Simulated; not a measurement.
Coulomb parameter of the 3d shell of the zinc ion Zn+ in the model configuration [Ar] 3d9 4s1 4p1, as a second difference U = [E(n + 0.5) + E(n - 0.5) - 2 E(n)] / (0.5)^2 with all orbitals relaxed. "Bare": the charge of the atom changes with n. "Screened": the 4p shell takes up the change at fixed total charge, which measures U(3d,3d) + U(4p,4p) - 2 U(3d,4p). Calculated with a radial shooting solver on a logarithmic mesh with Libxc functionals: Dirac Kohn-Sham, BLYP, spin-unpolarised, spherical densities, finite nucleus; open shells are shared between the two j in proportion to 2j + 1; Fermi nuclear charge, rms radius 3.9283 fm. Estimate both.

Answer. U(bare) = 17.702 eV, U(screened by 4p) = 6.778 eV, against the Slater integral F0(3d,3d) = 30.116 eV with frozen orbitals.

Time and hardware: 5 timed runs behind this took 0.11 s of wall time each, on one thread (processor not recorded).
